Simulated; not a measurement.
Cu+, configuration [Ne] 3p6 3d10 4d2 (not the ground configuration). Method: scalar-relativistic Kohn-Sham, r2SCAN, spin-polarised, spherical densities, finite nucleus; open shells are filled with parallel spins first; meta-GGA in the generalised Kohn-Sham scheme; Fermi nuclear charge, rms radius 3.8823 fm; computed with a radial shooting solver on a logarithmic mesh with Libxc functionals.

Unscreened Slater integrals over Kohn-Sham orbitals (eV). They are taken over the spin-up orbitals. Empty in this configuration: 3s.

F0(4d,4d): 5.6537
F2(4d,4d): 2.9817
F4(4d,4d): 1.9667
F0(4d,3d): 7.5087
F2(4d,3d): 0.88819
F4(4d,3d): 0.34198
G0(4d,3d): 0.33584
G2(4d,3d): 0.32065
G4(4d,3d): 0.22788
F0(4d,3p): 7.5525
F2(4d,3p): 0.74829
G1(4d,3p): 0.32210
G3(4d,3p): 0.23323
F0(4d,2p): 7.8688
F2(4d,2p): 0.28932
G1(4d,2p): 0.21308
G3(4d,2p): 0.12162
F0(4d,3s): 7.5681
G2(4d,3s): 0.28110
F0(3d,3d): 29.751
F2(3d,3d): 13.872
F4(3d,3d): 8.6520
F0(3d,3p): 31.419
F2(3d,3p): 14.933
G1(3d,3p): 18.408
G3(3d,3p): 11.222
F0(3d,2p): 41.300
F2(3d,2p): 8.1857
G1(3d,2p): 6.1801
G3(3d,2p): 3.5110
F0(3d,3s): 32.001
G2(3d,3s): 14.017
F0(3p,3p): 33.518
F2(3p,3p): 16.795
F0(3p,2p): 45.515
F2(3p,2p): 9.1239
G0(3p,2p): 3.5257
G2(3p,2p): 3.7103
F0(3p,3s): 34.154
G1(3p,3s): 22.641
F0(2p,2p): 120.51
F2(2p,2p): 56.857
F0(2p,3s): 46.377
G1(2p,3s): 3.8047
F0(3s,3s): 34.849

Derived for the open shells (J is the average intra-shell exchange parameter used in DFT+U). 4d: Racah B = F2/49 - 5 F4/441 = 0.03855 eV, C = 35 F4/441 = 0.1561 eV, C/B = 4.05, F4/F2 = 0.660, J = (F2 + F4)/14 = 0.3535 eV.

Timing: the run behind this took 0.12 s (wall time) on one thread (processor not recorded).
